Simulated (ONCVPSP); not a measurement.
Configuration tests for radium (Ra) (ONCV)

```
Element                 : radium
Generator               : ONCVPSP 4.0.1
Type                    : optimised norm-conserving Vanderbilt (ONCV)
Functional              : LDA (Perdew-Wang 92)
Relativity              : scalar-relativistic
Frozen core             : [Xe] 4f14 5d10
Valence charge          : 10
Reference configuration : 6s2 6p6 7s1.5 (charge +0.5)
Partial waves           : 6s+7s: rc 2.95 bohr, ncon 4, nbas 7, qcut 4.9 1/bohr, 2 projectors; 6p: rc 2.90 bohr, ncon 3, nbas 8, qcut 4.5 1/bohr, 2 projectors, debl 1.3 Ha; d scattering state at 0.06 Ha: rc 3.20 bohr, ncon 5, nbas 9, qcut 3 1/bohr, 2 projectors, debl 3 Ha
Local potential         : polynomial inside 2.30 bohr (lpopt 5, dvloc0 0 Ha)
Core correction         : none
```

In the d channel the program set the typed energies aside and used 0.050, 3.050 Ha.

Energies are relative to the spin-unpolarised reference configuration 6s2 6p6 7s1.5; without spin polarisation the order of configurations can differ from experiment.

```csv
valence configuration,charge,ΔE all-electron (eV),error AE − PS (meV)
6s2 6p6 7s2,0,-2.253,+0.3
6s2 6p6 7s0,+2,13.740,-2.7
```

Task: What are ΔE and the potential's error for 6s2 6p6 7s1?

Result: ΔE = 3.389 eV all-electron; the error (AE − PS) is -0.6 meV.

Task: What are ΔE and the potential's error for 6s2 6p6 6d1 7s1?

Result: ΔE = -0.244 eV all-electron; the error (AE − PS) is -0.5 meV.

Levels in the configuration 6s2 6p6 6d1 7s1:

| level | all-electron (eV) | pseudo (eV) |
| --- | --- | --- |
| 6s | -34.711 | -34.746 |
| 6p | -16.275 | -16.286 |
| 7s | -3.274 | -3.275 |
| 6d | -1.243 | -1.244 |

The ONCVPSP run behind this took 5.5 s on one thread (processor not recorded).
